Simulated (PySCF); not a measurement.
Computed with B3LYP-D3(BJ)/def2-TZVP (PySCF). Isolated molecules, 0 K electronic values unless said otherwise. One relaxed conformer stands for a flexible species; it need not be the lowest. B3LYP has the VWN-RPA correlation part, as in Gaussian. Excitations are Tamm–Dancoff values on a coarser integration grid. The basis has no diffuse functions, so Rydberg states are missing or too high.

Reference species (SMILES): `CN[SiH2]N` (neutral, multiplicity 1).

```json
{
  "HOMO": "-6.39 eV",
  "S1 oscillator strength": "0.011",
  "T1 excitation (TDA)": "5.80 eV"
}
```

Changed species: `NC[SiH2]N`.

Task: What does the change do to the HOMO, S1 oscillator strength and T1 excitation (TDA)?

Result: the HOMO goes up by 0.26 eV, to -6.13 eV; the S1 oscillator strength stays essentially unchanged; the T1 excitation (TDA) falls by 0.51 eV, to 5.29 eV.
